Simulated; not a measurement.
Results of a calculation; reference values are marked as such.
Problem. Isoelectronic series with 91 electrons, each ion in its NIST ground configuration. Level of theory: non-relativistic Kohn-Sham, PBE, spin-polarised, spherical densities, point nucleus; open shells are filled with parallel spins first (spin-orbit coupling, left out, can overturn this in heavy ions) (a radial shooting solver on a logarithmic mesh with Libxc functionals). Total energies (hartree) and screening constants sigma, defined by e = -(Z - sigma)^2 / (2 n^2) hartree (* marks an orbital that is empty in some or all of the ions):

| ion | configuration | E (hartree) | 6d up* | 5f down* | 6p down | 6p up | 5f up | 6s down |
|---|---|---|---|---|---|---|---|---|
| Cf7+ | [Rn] 5f5 | -29809.1764 | 83.694 | 83.569 | 81.158 | 81.025 | 83.322 | 79.720 |
| Fm9+ | [Rn] 5f5 | -31263.6664 | 82.919 | 82.707 | 80.428 | 80.313 | 82.484 | 79.033 |
| No11+ | [Rn] 5f5 | -32755.1417 | 82.277 | 81.998 | 79.811 | 79.709 | 81.792 | 78.443 |
| Rf13+ | [Rn] 5f5 | -34283.5441 | 81.730 | 81.399 | 79.278 | 79.185 | 81.205 | 77.928 |
| Hs17+ | [Rn] 5f5 | -37450.9566 | 80.834 | 80.426 | 78.397 | 78.316 | 80.249 | 77.066 |
| Ds19+ | [Rn] 5f5 | -39089.8994 | 80.460 | 80.021 | 78.026 | 77.949 | 79.851 | 76.700 |

Estimate the row of Sg15+ ([Rn] 5f5).

Solution. E (hartree) -35848.8280; 6d up* 81.254; 5f down* 80.881; 6p down 78.811; 6p up 78.725; 5f up 80.696; 6s down 77.472.

Timing: 7 timed runs behind this needed 0.19 to 0.21 s of wall time each (median 0.2 s), on one thread (processor not recorded).
